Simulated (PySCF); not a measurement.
# Exact simulation of a proton spin system

Molecule: ZnMe2(dadMe), C6H14N2Zn.

Bonds: Zn1-C2, Zn1-C6, Zn1-N10, Zn1-N14, N10-C11, N10-C12, C12-C13, C13-N14, N14-C15. C2 carries H3, H4, H5; C6 carries H7, H8, H9; C11 carries H16, H17, H18; C12 carries H19; C13 carries H20; C15 carries H21, H22, H23.

[PySCF: geometry from PBE0-D3(BJ)/def2-SVP; NMR shieldings at B3LYP/pcSseg-1 (pcSseg-2 on Zn)/GIAO; J: PBE/pcJ-1 (pcSseg-1 on Zn) (without the spin–dipole term); in vacuum; rapidly exchanging positions averaged; a single conformation; non-relativistic Hamiltonian]

Shifts are taken against calculated references (same method and geometry level): ¹H (σ = 31.38 ppm) vs TMS.

Shifts (ppm): H16/H17/H18/H21/H22/H23 3.84, H19/H20 7.77.
Couplings (Hz): H16–H17, H16–H18, H17–H18, H21–H22, H21–H23, H22–H23: -13.4; H16–H19, H17–H19, H18–H19, H20–H21, H20–H22, H20–H23: -1.6; H16–H20, H17–H20, H18–H20, H19–H21, H19–H22, H19–H23: 0.3; H16–H21, H16–H22, H16–H23, H17–H21, H17–H22, H17–H23 …: 0.9; H19–H20: 0.7.

The 8-spin Hamiltonian (Zeeman plus full scalar coupling among like nuclei) was diagonalised exactly; lines are Lorentzian, 0.5 Hz wide, and the maxima above 3 % are listed with the tallest set to 100.

(1) Give the ¹H peak list of this spin system at 60 MHz.

(2) And at 600 MHz?

(3) Among coupled protons with different shifts, which pair is furthest from first order, and how does the field change that?

## Answers

(1) 
| Hz | ppm | height |
| --- | --- | --- |
| 468.8 | 7.813 | 5 |
| 468.1 | 7.802 | 9 |
| 466.8 | 7.780 | 20 |
| 466.2 | 7.770 | 17 |
| 465.7 | 7.761 | 21 |
| 464.3 | 7.738 | 9 |
| 463.6 | 7.727 | 5 |
| 231.1 | 3.851 | 100 |
| 229.8 | 3.829 | 99 |

(2) 
```json
{"Hz": "4664.6", "ppm": "7.774", "height": "5"}
{"Hz": "4663.9", "ppm": "7.773", "height": "9"}
{"Hz": "4662.6", "ppm": "7.771", "height": "20"}
{"Hz": "4662.0", "ppm": "7.770", "height": "17"}
{"Hz": "4661.4", "ppm": "7.769", "height": "21"}
{"Hz": "4660.1", "ppm": "7.767", "height": "9"}
{"Hz": "4659.4", "ppm": "7.766", "height": "5"}
{"Hz": "2304.7", "ppm": "3.841", "height": "100"}
{"Hz": "2303.3", "ppm": "3.839", "height": "100"}
```

(3) H16 and H19: Δν/J is about 147.4 at 60 MHz (close to first order) and 1473.8 at 600 MHz (close to first order). J in Hz doesn't depend on the field, while Δν in Hz grows in proportion to it.

Wall times with 23 atoms in the input: B3LYP/pcSseg-1 Zn:pcSseg-2 NMR shielding, 40 s; PBE/pcJ-1 Zn:pcSseg-1 indirect spin-spin coupling, 64 s. They ran on 2 threads of Intel Xeon at 2.6 GHz. The times give a sense of scale, and aren't a controlled comparison. The hosts were shared, so the times are rough.
